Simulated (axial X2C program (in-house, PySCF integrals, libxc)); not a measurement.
**Photoelectron levels of CnS by EOM-IP-CCSD**

Calculated with an in-house all-electron X2C program for linear molecules (integrals from PySCF): two-component X2C with atomic mean-field Coulomb and Gaunt terms, Gaussian nuclei, basis Cn dyall-cv3z, S dyall-av3z with contracted cores.

R = 2.414 Å (1.090 times 2.215 Å, the PBE0 minimum at charge 0 for the lowest determinant).

Vertical ionisation energies of CnS to the states of CnS⁺:

| Ω of CnS⁺ | vertical IE (eV) | above lowest (cm⁻¹) | ionised spinor | one-hole weight |
| --- | --- | --- | --- | --- |
| 3/2 | 9.424 | 0 | 83% S pπ, 7% Cn dπ | 0.92 |
| 1/2 | 9.675 | 2026 | 70% S pπ, 8% S pσ, 7% Cn pπ | 0.93 |
| 5/2 | 13.007 | 28899 | 100% Cn dδ | 0.93 |

(1) What is the splitting of the first π pair in the table, and is it regular or inverted?

This point took 22 s on 1 thread of Arm Neoverse V2 (shared host).

Reference electrons by ω block (each with its −ω partner): 1/2: 35, 3/2: 19, 5/2: 8, 7/2: 2. 18 electrons of CnS correlated (inner shells frozen), 90 natural virtual spinors (a truncated set); levels can be off by some tenths of an eV. Roots sought by Ω: (1/2: 4, 3/2: 3, 5/2: 1); rows need 60 % one-particle weight and stop where some Ω has no more roots. Missing are any skipped roots, higher Ω and states of a further excitation; these come out far too high here and may in truth be low or lowest. T1 of the reference 0.023 (Lee–Taylor). Number of frozen shells: Cn 6 s, 5 p, 3 d, 2 f; S 2 s, 1 p.

Answers

(1) E(3/2) − E(1/2) = 0 − 2026 = -2026 cm⁻¹ at EOM-IP-CCSD: inverted, Ω = 3/2 lower. Splittings at this level can be off by ten to twenty per cent.
